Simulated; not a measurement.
Species: At III. Configuration: [Xe] 4f14 5d9.75 6s2 6p3 7p0.25 (fractional occupations, a model configuration). All-electron calculation, non-relativistic Kohn-Sham, r2SCAN, spin-unpolarised, spherical densities, point nucleus; meta-GGA in the generalised Kohn-Sham scheme; relativity is left out, which matters for an element this heavy. Program: a radial shooting solver on a logarithmic mesh with Libxc functionals.

X-ray form factor f0, the Fourier transform of the density (f0(0) = 83):

sin(theta)/lambda (1/angstrom)  f0 (electrons)
0.05                                    81.857
0.1                                     78.993
0.15                                    75.242
0.2                                     71.167
0.25                                    67.157
0.3                                     63.377
0.4                                     56.532
0.5                                     50.533
0.6                                     45.390
0.8                                     37.385
1                                       31.287
1.25                                    25.110
1.5                                     20.420
2                                       15.105

The calculation behind this needed 0.13 s of wall time on one thread (processor not recorded).
